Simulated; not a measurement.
Values are calculated unless marked as measured or tabulated.
Fm2+, configuration [Rn] 5f12.

Level of theory: Dirac Kohn-Sham, PBE, spin-unpolarised, spherical densities, finite nucleus; open shells fill j = l - 1/2 first; Fermi nuclear charge, rms radius 5.89 fm (estimated from 0.836 A^(1/3) + 0.57 fm) (a radial shooting solver on a logarithmic mesh with Libxc functionals).

Energy parts (eV):
| part | energy |
|---|---|
| total | -949146.94 |
| kinetic | 1221520.17 |
| electron-nucleus | -2503945.00 |
| Hartree | 348532.58 |
| exchange-correlation | -15254.69 |

Orbitals (lengths in bohr, moments of r in powers of bohr; <r^-3> diverges for s and p1/2):
| orbital | occ. | eigenvalue (eV) | <1/r> | <r^-3> | small-component weight |
|---|---|---|---|---|---|
| 1s1/2 | 2 | -142151.3 | 143.4 | - | 1.55e-01 |
| 2s1/2 | 2 | -27439.89 | 37.02 | - | 3.72e-02 |
| 2p1/2 | 2 | -26579.98 | 37.10 | - | 3.75e-02 |
| 2p3/2 | 4 | -20733.79 | 25.12 | 48060 | 3.05e-02 |
| 3s1/2 | 2 | -7114.979 | 13.32 | - | 1.29e-02 |
| 3p1/2 | 2 | -6711.967 | 13.26 | - | 1.29e-02 |
| 3p3/2 | 4 | -5335.798 | 10.07 | 12370 | 1.08e-02 |
| 3d3/2 | 4 | -4700.320 | 9.977 | 2221 | 1.07e-02 |
| 3d5/2 | 6 | -4435.873 | 9.396 | 1620 | 1.03e-02 |
| 4s1/2 | 2 | -1906.260 | 5.717 | - | 4.85e-03 |
| 4p1/2 | 2 | -1717.910 | 5.613 | - | 4.75e-03 |
| 4p3/2 | 4 | -1344.355 | 4.524 | 3419 | 3.95e-03 |
| 4d3/2 | 4 | -1046.633 | 4.352 | 586.6 | 3.74e-03 |
| 4d5/2 | 6 | -980.3030 | 4.147 | 414.9 | 3.55e-03 |
| 4f5/2 | 6 | -587.9808 | 3.908 | 107.6 | 3.21e-03 |
| 4f7/2 | 8 | -569.5593 | 3.832 | 99.50 | 3.13e-03 |
| 5s1/2 | 2 | -447.7130 | 2.595 | - | 1.68e-03 |
| 5p1/2 | 2 | -369.7368 | 2.484 | - | 1.58e-03 |
| 5p3/2 | 4 | -273.0947 | 2.066 | 878.5 | 1.28e-03 |
| 5d3/2 | 4 | -158.8676 | 1.846 | 129.1 | 1.06e-03 |
| 5d5/2 | 6 | -144.5859 | 1.763 | 89.46 | 9.90e-04 |
| 6s1/2 | 2 | -74.0989 | 1.073 | - | 4.02e-04 |
| 6p1/2 | 2 | -50.9911 | 0.9509 | - | 3.21e-04 |
| 6p3/2 | 4 | -36.3009 | 0.7681 | 122.5 | 2.20e-04 |
| 5f5/2 | 6 | -20.4909 | 1.232 | 12.15 | 5.22e-04 |
| 5f7/2 | 6 | -18.5271 | 1.190 | 10.78 | 4.92e-04 |

The highest occupied level is 5f7/2 at -18.527 eV. The density falls to 0.001 e/bohr^3 at r = 3.53 bohr.

Run time: the calculation behind this took 0.21 s (wall time) on one thread (processor not recorded).
